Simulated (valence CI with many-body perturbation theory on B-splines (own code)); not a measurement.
The numbers below are computed, except where a source is named.
# Level structure of Rf⁹⁹⁺

Method: configuration interaction combined with many-body perturbation theory (CI+MBPT): three valence electrons over a frozen Dirac-Fock core [He], a basis of 11 s, 11 p, 10 d, 8 f, 5 g, 2 h functions for each j, with the one-electron correlation potential Σ1 (screened to all orders), the two-electron term Σ2, the three-electron term Σ3, Breit, model QED; selected single and double excitations, second order for the rest, scaled by the run's own slope (own B-spline code, finite nucleus).

No measured spectrum was set against this ion. As an estimate, large intervals hold to a few tenths of a per cent, small ones and those within an open d or f shell to about a per cent.

Levels 1 to 45 of 195, with energies above the lowest level, (2s^2 2p1/2) J=1/2. "Leading %" is the weight of the configuration and term that name the level; weights of strongly mixed levels are sums over their largest components and can fall short. In the jj column 3d3/2^4 stands for four electrons in 3d with j = 3/2.

| No. | Configuration | Term | J | E (Ry) | Leading % | Leading jj | Second component |
| --- | --- | --- | --- | --- | --- | --- | --- |
| 1 | 2s2.2p | 2P° | 1/2 | 0.0 | 100 | 2s^2 2p1/2 (100 %) |  |
| 2 | 2s.2p2 | 4P | 1/2 | 36.6 | 46 | 2s 2p1/2^2 (100 %) | 33 % 2s.2p2 2S |
| 3 | 2s2.2p | 2P° | 3/2 | 560.5 | 99 | 2s^2 2p3/2 (99 %) |  |
| 4 | 2s.2p2 | 4P | 3/2 | 585.7 | 89 | 2s 2p1/2 2p3/2 (100 %) | 8 % 2s.2p2 2D |
| 5 | 2s.2p2 | 2D | 5/2 | 588.6 | 66 | 2s 2p1/2 2p3/2 (100 %) | 34 % 2s.2p2 4P |
| 6 | 2s.2p2 | 2D | 3/2 | 598.3 | 60 | 2s 2p1/2 2p3/2 (100 %) | 40 % 2s.2p2 2P |
| 7 | 2s.2p2 | 2P | 1/2 | 598.5 | 67 | 2s 2p1/2 2p3/2 (100 %) | 33 % 2s.2p2 4P |
| 8 | 2p3 | 2P° | 3/2 | 635.2 | 50 | 2p1/2^2 2p3/2 (99 %) | 27 % 2p3 2D° |
| 9 | 2s.2p2 | 4P | 5/2 | 1147.9 | 66 | 2s 2p3/2^2 (100 %) | 34 % 2s.2p2 2D |
| 10 | 2s.2p2 | 2S | 1/2 | 1161.3 | 67 | 2s 2p3/2^2 (100 %) | 21 % 2s.2p2 4P |
| 11 | 2s.2p2 | 2P | 3/2 | 1161.4 | 57 | 2s 2p3/2^2 (100 %) | 33 % 2s.2p2 2D |
| 12 | 2p3 | 4S° | 3/2 | 1189.1 | 56 | 2p1/2 2p3/2^2 (100 %) | 44 % 2p3 2D° |
| 13 | 2p3 | 2D° | 5/2 | 1190.3 | 100 | 2p1/2 2p3/2^2 (100 %) |  |
| 14 | 2p3 | 2P° | 1/2 | 1197.9 | 100 | 2p1/2 2p3/2^2 (100 %) |  |
| 15 | 2p3 | 2P° | 3/2 | 1756.0 | 50 | 2p3/2^3 (100 %) | 28 % 2p3 2D° |
| 16 | 2s2.3s | 2S | 1/2 | 1837.6 | 98 | 2s^2 3s (98 %) |  |
| 17 | 2s2.3p | 2P° | 1/2 | 1848.8 | 97 | 2s^2 3p1/2 (97 %) |  |
| 18 | 2s.2p.3s | 4P° | 1/2 | 1861.4 | 86 | 2s 2p1/2 3s (99 %) | 13 % 2s.2p.3s 2P° |
| 19 | 2s.2p.3s | 4P° | 3/2 | 1863.8 | 57 | 2s 2p1/2 3s (100 %) | 43 % 2s.2p.3s 2P° |
| 20 | 2s.2p.3s | 2P° | 1/2 | 1868.6 | 96 | 2s 2p1/2 3s (99 %) |  |
| 21 | 2s.2p.3p | 4D | 1/2 | 1870.5 | 72 | 2s 2p1/2 3p1/2 (100 %) | 22 % 2s.2p.3p 2P |
| 22 | 2s.2p.3p | 4D | 3/2 | 1872.8 | 38 | 2s 2p1/2 3p1/2 (100 %) | 36 % 2s.2p.3p 2D |
| 23 | 2s.2p.3p | 4P | 1/2 | 1880.1 | 44 | 2s 2p1/2 3p1/2 (99 %) | 32 % 2s.2p.3p 2S |
| 24 | 2p2.3s | 4P | 1/2 | 1903.7 | 44 | 2p1/2^2 3s (98 %) | 32 % 2p2.3s 2S |
| 25 | 2p2.3p | 2P° | 1/2 | 1911.8 | 48 | 2p1/2^2 3p1/2 (98 %) | 37 % 2p2.3p 4D° |
| 26 | 2s2.3p | 2P° | 3/2 | 2014.5 | 99 | 2s^2 3p3/2 (99 %) |  |
| 27 | 2s2.3d | 2D | 3/2 | 2020.6 | 98 | 2s^2 3d3/2 (98 %) |  |
| 28 | 2s.2p.3p | 4P | 3/2 | 2038.1 | 32 | 2s 2p1/2 3p3/2 (100 %) | 26 % 2s.2p.3p 4D |
| 29 | 2s.2p.3p | 2D | 5/2 | 2040.7 | 43 | 2s 2p1/2 3p3/2 (100 %) | 40 % 2s.2p.3p 4D |
| 30 | 2s.2p.3p | 2D | 3/2 | 2041.5 | 42 | 2s 2p1/2 3p3/2 (100 %) | 26 % 2s.2p.3p 2P |
| 31 | 2s.2p.3p | 2P | 1/2 | 2041.9 | 45 | 2s 2p1/2 3p3/2 (100 %) | 22 % 2s.2p.3p 2S |
| 32 | 2s.2p.3d | 4F° | 3/2 | 2043.2 | 66 | 2s 2p1/2 3d3/2 (100 %) | 15 % 2s.2p.3d 2D° |
| 33 | 2s.2p.3d | 2F° | 5/2 | 2045.8 | 39 | 2s 2p1/2 3d3/2 (100 %) | 35 % 2s.2p.3d 4F° |
| 34 | 2s.2p.3d | 2P° | 3/2 | 2047.4 | 30 | 2s 2p1/2 3d3/2 (100 %) | 26 % 2s.2p.3d 2D° |
| 35 | 2s.2p.3d | 4D° | 1/2 | 2047.8 | 51 | 2s 2p1/2 3d3/2 (100 %) | 43 % 2s.2p.3d 2P° |
| 36 | 2s2.3d | 2D | 5/2 | 2057.7 | 98 | 2s^2 3d5/2 (98 %) |  |
| 37 | 2p2.3p | 2P° | 3/2 | 2078.8 | 35 | 2p1/2^2 3p3/2 (93 %) | 18 % 2p2.3p 4D° |
| 38 | 2s.2p.3d | 4P° | 5/2 | 2080.7 | 32 | 2s 2p1/2 3d5/2 (100 %) | 31 % 2s.2p.3d 4D° |
| 39 | 2s.2p.3d | 2F° | 7/2 | 2083.2 | 43 | 2s 2p1/2 3d5/2 (100 %) | 34 % 2s.2p.3d 4F° |
| 40 | 2p2.3d | 2D | 3/2 | 2083.8 | 44 | 2p1/2^2 3d3/2 (99 %) | 31 % 2p2.3d 4F |
| 41 | 2s.2p.3d | 2F° | 5/2 | 2084.4 | 43 | 2s 2p1/2 3d5/2 (100 %) | 28 % 2s.2p.3d 2D° |
| 42 | 2s.2p.3d | 2P° | 3/2 | 2085.2 | 38 | 2s 2p1/2 3d5/2 (94 %) | 28 % 2s.2p.3d 2D° |
| 43 | 2p2.3d | 2D | 5/2 | 2121.4 | 38 | 2p1/2^2 3d5/2 (99 %) | 17 % 2p2.3d 4D |
| 44 | 2s.2p.3s | 4P° | 5/2 | 2424.1 | 100 | 2s 2p3/2 3s (100 %) |  |
| 45 | 2s.2p.3s | 2P° | 3/2 | 2427.7 | 73 | 2s 2p3/2 3s (100 %) | 26 % 2s.2p.3s 4P° |

The ionisation energy to 2s2 1S_0 of the next ion comes out as 43379 eV (NIST: 43400 ± 500 eV (theoretical)). All 195 levels together are meant to be complete up to 2872.5 Ry.

The run behind this took 70 s (wall time) on one thread of Arm Neoverse V2. The host was shared with other jobs.
